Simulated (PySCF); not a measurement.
NICS in rings of unrelated molecules.

NICS is the negative of the GIAO shielding at a point without a nucleus: at the ring centre (0) and 1 Å above and below it (1); zz is the component along the ring normal. Level: GIAO PBE0/pcSseg-1 (PySCF, non-relativistic, gas phase) on the GFN2-xTB geometries, one conformer each. Atom numbers follow the mapped SMILES.

Question: Order these rings by mean NICS(1)zz, lowest (most negative) first (ppm).
A. ring C4–C5–C6–C7–C9 in `[CH2:1]=[CH:2][CH2:3][C@@H:4]1[CH:5]=[CH:6][C@@H:7]([Cl:8])[C@H:9]1[SiH3:10]`
B. ring C3–C4–C5 in `[F:1][CH2:2][C@H:3]1[CH2:4]/[C:5]1=[CH:6]/[Cl:7]`
C. ring C2–C3–C4–C9 in `[O:1]=[C:2]1[CH:3]=[C:4]([C:5]([F:6])([F:7])[F:8])[CH2:9]1`
D. ring C3–N4–N5–C6–N8 in `[CH3:1][S:2][c:3]1[n:4][n:5][c:6]([CH3:7])[n:8]1[CH3:9]`
E. ring C5–C6–C7–C8–C9–N10 in `[CH2:1]=[CH:2][P@H:3](=[S:4])[c:5]1[cH:6][cH:7][cH:8][cH:9][n:10]1`
F. ring C2–C3–C4–C5–C6–C7 in `[F:1][C@@H:2]1[CH:3]=[CH:4][CH:5]=[CH:6][CH+:7]1` (charge +1)
G. ring C4–C5–C6 in `[CH2:1]=[C:2]([CH3:3])[c:4]1[cH+:5][c:6]1[F:7]` (charge +1)

Answer: E (-28.2), D (-26.0), B (-18.6), G (-16.5), F (-12.5), A (-4.0), C (1.3).

```tsv
SMILES	ring	NICS(0)	NICS(1)	NICS(1)zz	HOMA	rms pucker (Å)	ring atoms with four or more neighbours
C=C[P@H](=S)c1ccccn1	6-membered ring with N; formal bonds all aromatic	-7.3	-11.4	-28.2	1.00	0.00	0
CSc1nnc(C)n1C	5-membered ring with 3 N; formal bonds all aromatic	-10.1	-10.4	-26.0	0.88	0.00	0
FC[C@H]1C/C1=C/Cl	3-membered carbocycle; formal bonds all single	-32.5	-7.7	-18.6	–	0.00	2
C=C(C)c1[cH+]c1F	3-membered carbocycle; bonds drawn aromatic by RDKit's count	-26.7	-10.8	-16.5	0.86	0.00	0
F[C@@H]1C=CC=C[CH+]1	6-membered carbocycle; formal bonds 2 double, 4 single	-1.4	-6.1	-12.5	–	0.04	1
C=CC[C@@H]1C=C[C@@H](Cl)[C@H]1[SiH3]	5-membered carbocycle; formal bonds 1 double, 4 single	-3.0	-3.9	-4.0	–	0.09	3
O=C1C=C(C(F)(F)F)C1	4-membered carbocycle; formal bonds 1 double, 3 single	5.1	-2.3	1.3	–	0.00	1
```

NICS(0) gives another order. The isotropic NICS(1) gives another order. HOMA uses Krygowski's 1993 parameters; it is left out where a ring has a four-coordinate atom, a triple bond, no multiple bond or a kind of bond without parameters. NICS(1) and NICS(1)zz are means over the two faces.

Cost: 7 timed runs behind this (PBE0/pcSseg-1 NMR shielding; inputs of 12 to 23 atoms) took 14 s to 2.3 min of wall time each (median 48 s), on one thread of various Arm Neoverse and Intel Xeon processors (where recorded). Some hosts were shared, so the times are rough.
